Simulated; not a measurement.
Consider the substitution at a C–Sn bond: `N=C[CH2][SnH3]` + `C[SeH]` → `C[Se]CC=N` + `[SnH4]`.

Program: an electronic-structure code. Geometries: PBE0-D4/def2-TZVP. ΔE: electronic, gas phase. CCSD(T)/CBS is the MP2 limit (def2-TZVPP, def2-QZVPP) plus CCSD(T) − MP2 in def2-TZVPP, frozen cores. DFT in def2-TZVPP. def2 core potentials past Kr. For Se, Sn outer-core shells are correlated without core-valence functions, which leaves a few kJ/mol of doubt a bond. Scalar relativity is left out up to krypton. Each species was taken in one conformer, which may not be the lowest.

```
             level  ΔE (kJ/mol)  difference from CCSD(T)/CBS
            PBE-D4         21.2                         -5.5
         r2SCAN-D4         23.4                         -3.3
           PBE0-D4         21.7                         -5.0
           ωB97X-V         20.7                         -6.0
               PBE         24.2                         -2.5
            r2SCAN         24.2                         -2.5
    MP2/def2-TZVPP         23.4                         -3.3
    MP2/def2-QZVPP         26.7                          0.0
SCS-MP2/def2-QZVPP         26.6                         -0.1
      HF/CBS(def2)         30.4                          3.7
       CCSD(T)/CBS         26.7                            0
```

Largest T1 diagnostic among the species: 0.013.

In def2-TZVPP, CCSD(T) changes the Hartree–Fock value by −7.4 kJ/mol (the triples alone add −1.7 kJ/mol) and MP2 changes it by −5.7 kJ/mol. The D4 term adds −4.8 kJ/mol with B3LYP and −2.6 kJ/mol with PBE0; it sums over pairs of atoms, weighted by their polarisabilities, and B3LYP, whose exchange is more repulsive, gets the larger term.

B3LYP here is the variant with VWN-RPA as its local correlation; programs differ in this.

CCSD(T)/CBS has its own doubt, a few kJ/mol and more with outer-core shells, so smaller differences from it don't rank the levels.

Wall-clock times of runs on species here (5 to 12 atoms): PBE-D4/def2-TZVPP single point (4 runs), 0.71 to 2.9 s each; r2SCAN-D4/def2-TZVPP single point (4 runs), 1.1 to 5.5 s each; PBE0-D4/def2-TZVP relaxation (4 runs), 2.6 to 34 s each; CCSD(T)/def2-TZVPP single point (4 runs), 4.3 s to 5.1 min each. They ran on 2 to 4 threads of various AMD EPYC and Arm Neoverse processors (where recorded). Some hosts were shared, so the times are rough. The program was a development build.
